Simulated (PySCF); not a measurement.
PySCF input (M06-2X/6-31G* with LANL2DZ past Ar (5d)):

```python
from pyscf import gto, dft

mol = gto.M(
    atom='''
    Ca   -0.00000000   -0.00000000   -0.58396168
    F     0.00000000    0.00000000    1.29769263
    ''',
    basis={'default': '6-31g*', 'Ca': 'lanl2dz'},
    ecp={'Ca': 'lanl2dz'},
    charge=1,
    spin=2,
    symmetry='C2v',
    verbose=4,
)

mf = dft.UKS(mol, xc='m062x')
mf.grids.level = 4
mf.conv_tol = 1e-9
mf.max_cycle = 100
mf.max_memory = 1500
mf.kernel()
if not mf.converged:
    mf = mf.newton()
    mf.kernel(mf.make_rdm1())
mf.dip_moment()
```

Output:

```
PySCF version 2.14.0

[INPUT] verbose = 4
[INPUT] num. atoms = 2
[INPUT] num. electrons = 18
[INPUT] charge = 1
[INPUT] spin (= nelec alpha-beta = 2S) = 2
[INPUT] symmetry C2v subgroup None
[INPUT] Mole.unit = angstrom
[INPUT] Symbol           X                Y                Z      unit          X                Y                Z       unit  Magmom
[INPUT]  1 Ca     0.000000000000   0.000000000000  -0.583961680000 AA    0.000000000000   0.000000000000  -1.103527642441 Bohr   0.0
[INPUT]  2 F      0.000000000000   0.000000000000   1.297692630000 AA    0.000000000000   0.000000000000   2.452283664567 Bohr   0.0

nuclear repulsion = 25.3106794004048
point group symmetry = Coov, use subgroup C2v
symmetry origin: [0.00000000e+00 0.00000000e+00 4.56140786e-09]
symmetry axis x: [1. 0. 0.]
symmetry axis y: [0. 1. 0.]
symmetry axis z: [0. 0. 1.]
num. orbitals of irrep A1 = 13
num. orbitals of irrep A2 = 1
num. orbitals of irrep B1 = 6
num. orbitals of irrep B2 = 6
number of shells = 11
number of NR pGTOs = 47
number of NR cGTOs = 26
basis = {'default': '6-31g*', 'Ca': 'lanl2dz'}
ecp = {'Ca': 'lanl2dz'}

******** <class 'pyscf.dft.uks_symm.SymAdaptedUKS'> ********
method = SymAdaptedUKS
initial guess = minao
damping factor = 0
level_shift factor = 0
DIIS = <class 'pyscf.scf.diis.CDIIS'>
diis_start_cycle = 1
diis_space = 8
diis_damp = 0
SCF conv_tol = 1e-09
SCF conv_tol_grad = None
SCF max_cycles = 100
direct_scf = True
direct_scf_tol = 1e-13
number electrons alpha = 10  beta = 8
XC library pyscf.dft.libxc version 7.1.2
    S. Lehtola, C. Steigemann, M. J. T. Oliveira, and M. A. L. Marques,  SoftwareX 7, 1–5 (2018)
XC functionals = m062x
    Y. Zhao and D. G. Truhlar,  Theor. Chem. Acc. 120, 215 (2008)
    Y. Zhao and D. G. Truhlar,  Theor. Chem. Acc. 120, 215 (2008)
radial grids:
    Treutler-Ahlrichs [JCP 102, 346 (1995); DOI:10.1063/1.469408] (M4) radial grids

becke partition: Becke, JCP 88, 2547 (1988); DOI:10.1063/1.454033
pruning grids: <function nwchem_prune>
grids dens level: 4
symmetrized grids: C2v
atomic radii adjust function: <function treutler_atomic_radii_adjust>
small_rho_cutoff = 0
Freeze 0 electrons in irreps []
    18 free electrons in irreps A1 A2 B1 B2
Set gradient conv threshold to 3.16228e-05
tot grids = 58832
init E= -138.046340858576
alpha HOMO (B1) = 0.0270721605994942  LUMO (B2) = 0.0270721605994938
beta  HOMO (B1) = -0.419493526947444  LUMO (A1) = -0.325058623098277

WARN: HOMO 0.0270721605994942 >= LUMO -0.325058623098277

WARN: alpha-A1 HOMO -0.325058623098278 > system LUMO -0.325058623098277

WARN: alpha-B1 HOMO 0.0270721605994942 > system LUMO -0.325058623098277

WARN: alpha-B2 LUMO 0.0270721605994938 < system HOMO 0.0270721605994942

WARN: beta-A1 LUMO -0.325058623098277 < system HOMO 0.0270721605994942

WARN: beta-B1 LUMO 0.027072160599494 < system HOMO 0.0270721605994942

WARN: beta-B2 LUMO 0.0270721605994938 < system HOMO 0.0270721605994942

cycle= 1 E= -134.662675087709  delta_E= 3.38  |g|= 1.19  |ddm|= 2.57
alpha HOMO (A1) = -0.416200890173632  LUMO (B1) = -0.329168947650371
beta  HOMO (B1) = -0.627963668567554  LUMO (A1) = -0.53488606256811

WARN: HOMO -0.416200890173632 >= LUMO -0.53488606256811

WARN: alpha-A1 HOMO -0.416200890173632 > system LUMO -0.53488606256811

WARN: beta-A1 LUMO -0.53488606256811 < system HOMO -0.416200890173632

cycle= 2 E= -135.655532869254  delta_E= -0.993  |g|= 0.761  |ddm|= 2.56
alpha HOMO (A1) = -0.373483856632447  LUMO (B1) = -0.235482625221968
beta  HOMO (B1) = -0.955025501193404  LUMO (A1) = -0.691413022114307

WARN: HOMO -0.373483856632447 >= LUMO -0.691413022114307

WARN: alpha-A1 HOMO -0.373483856632447 > system LUMO -0.691413022114307

WARN: beta-A1 LUMO -0.691413022114307 < system HOMO -0.373483856632447

cycle= 3 E= -135.856375840056  delta_E= -0.201  |g|= 0.138  |ddm|= 0.602
alpha HOMO (A1) = -0.364724721764137  LUMO (B1) = -0.194585529086945
beta  HOMO (B1) = -0.873909735884177  LUMO (A1) = -0.514322360820793

WARN: HOMO -0.364724721764137 >= LUMO -0.514322360820793

WARN: alpha-A1 HOMO -0.364724721764137 > system LUMO -0.514322360820793

WARN: beta-A1 LUMO -0.514322360820793 < system HOMO -0.364724721764137

cycle= 4 E= -135.864386928592  delta_E= -0.00801  |g|= 0.0262  |ddm|= 0.178
alpha HOMO (A1) = -0.369479034641516  LUMO (B2) = -0.195100103310089
beta  HOMO (B2) = -0.875945972547854  LUMO (A1) = -0.500859512036699

WARN: HOMO -0.369479034641516 >= LUMO -0.500859512036699

WARN: alpha-A1 HOMO -0.369479034641516 > system LUMO -0.500859512036699

WARN: beta-A1 LUMO -0.500859512036699 < system HOMO -0.369479034641516

cycle= 5 E= -135.864995170725  delta_E= -0.000608  |g|= 0.00498  |ddm|= 0.0767
alpha HOMO (A1) = -0.370589575850198  LUMO (B2) = -0.196618721394474
beta  HOMO (B1) = -0.872081874180981  LUMO (A1) = -0.497568497153766

WARN: HOMO -0.370589575850198 >= LUMO -0.497568497153766

WARN: alpha-A1 HOMO -0.370589575850198 > system LUMO -0.497568497153766

WARN: beta-A1 LUMO -0.497568497153766 < system HOMO -0.370589575850198

cycle= 6 E= -135.86504371465  delta_E= -4.85e-05  |g|= 0.00143  |ddm|= 0.0255
alpha HOMO (A1) = -0.371197289498439  LUMO (B1) = -0.197425167849179
beta  HOMO (B1) = -0.870537355745818  LUMO (A1) = -0.496622332875896

WARN: HOMO -0.371197289498439 >= LUMO -0.496622332875896

WARN: alpha-A1 HOMO -0.371197289498439 > system LUMO -0.496622332875896

WARN: beta-A1 LUMO -0.496622332875896 < system HOMO -0.371197289498439

cycle= 7 E= -135.865049638233  delta_E= -5.92e-06  |g|= 0.000165  |ddm|= 0.0118
alpha HOMO (A1) = -0.371260776111606  LUMO (B1) = -0.197456235698996
beta  HOMO (B2) = -0.870366521823899  LUMO (A1) = -0.496434015732827

WARN: HOMO -0.371260776111606 >= LUMO -0.496434015732827

WARN: alpha-A1 HOMO -0.371260776111606 > system LUMO -0.496434015732827

WARN: beta-A1 LUMO -0.496434015732827 < system HOMO -0.371260776111606

cycle= 8 E= -135.865049709248  delta_E= -7.1e-08  |g|= 3.6e-05  |ddm|= 0.00122
alpha HOMO (A1) = -0.371264029438153  LUMO (B2) = -0.197458410120529
beta  HOMO (B2) = -0.870374506724392  LUMO (A1) = -0.496438563132496

WARN: HOMO -0.371264029438153 >= LUMO -0.496438563132496

WARN: alpha-A1 HOMO -0.371264029438153 > system LUMO -0.496438563132496

WARN: beta-A1 LUMO -0.496438563132496 < system HOMO -0.371264029438153

cycle= 9 E= -135.865049710944  delta_E= -1.7e-09  |g|= 1.59e-05  |ddm|= 0.000118
alpha HOMO (A1) = -0.371264157623138  LUMO (B1) = -0.197458411115668
beta  HOMO (B2) = -0.870372779703317  LUMO (A1) = -0.496437439943581

WARN: HOMO -0.371264157623138 >= LUMO -0.496437439943581

WARN: alpha-A1 HOMO -0.371264157623138 > system LUMO -0.496437439943581

WARN: beta-A1 LUMO -0.496437439943581 < system HOMO -0.371264157623138

cycle= 10 E= -135.865049710391  delta_E= 5.53e-10  |g|= 6.24e-05  |ddm|= 4.24e-05
alpha HOMO (A1) = -0.371264107472154  LUMO (B2) = -0.197458316950323
beta  HOMO (B2) = -0.870372797661673  LUMO (A1) = -0.496437568382552

WARN: HOMO -0.371264107472154 >= LUMO -0.496437568382552

WARN: alpha-A1 HOMO -0.371264107472154 > system LUMO -0.496437568382552

WARN: beta-A1 LUMO -0.496437568382552 < system HOMO -0.371264107472154

cycle= 11 E= -135.865049711065  delta_E= -6.74e-10  |g|= 3.03e-06  |ddm|= 2.81e-05
alpha HOMO (A1) = -0.371264042104703  LUMO (B2) = -0.1974582451464
beta  HOMO (B2) = -0.870373064183724  LUMO (A1) = -0.496437833565578

WARN: HOMO -0.371264042104703 >= LUMO -0.496437833565578

WARN: alpha-A1 HOMO -0.371264042104703 > system LUMO -0.496437833565578

WARN: beta-A1 LUMO -0.496437833565578 < system HOMO -0.371264042104703

Extra cycle  E= -135.865049711052  delta_E= 1.32e-11  |g|= 8.35e-06  |ddm|= 6.58e-06
converged SCF energy = -135.865049711052  <S^2> = 2.0012518  2S+1 = 3.0008344

WARN: System has nonzero charge 1; the dipole moment is origin-dependent.
Location of origin: [0. 0. 0.]

Dipole moment(X, Y, Z, Debye):  0.00000,  0.00000, -0.26640
```

The run is for a triplet, an excited state of CaF⁺, whose ground state is a closed-shell singlet (Ca²⁺F⁻). The warnings show this too: the empty beta A1 level lies below the highest filled alpha level. The dipole moment of an ion depends on the origin.
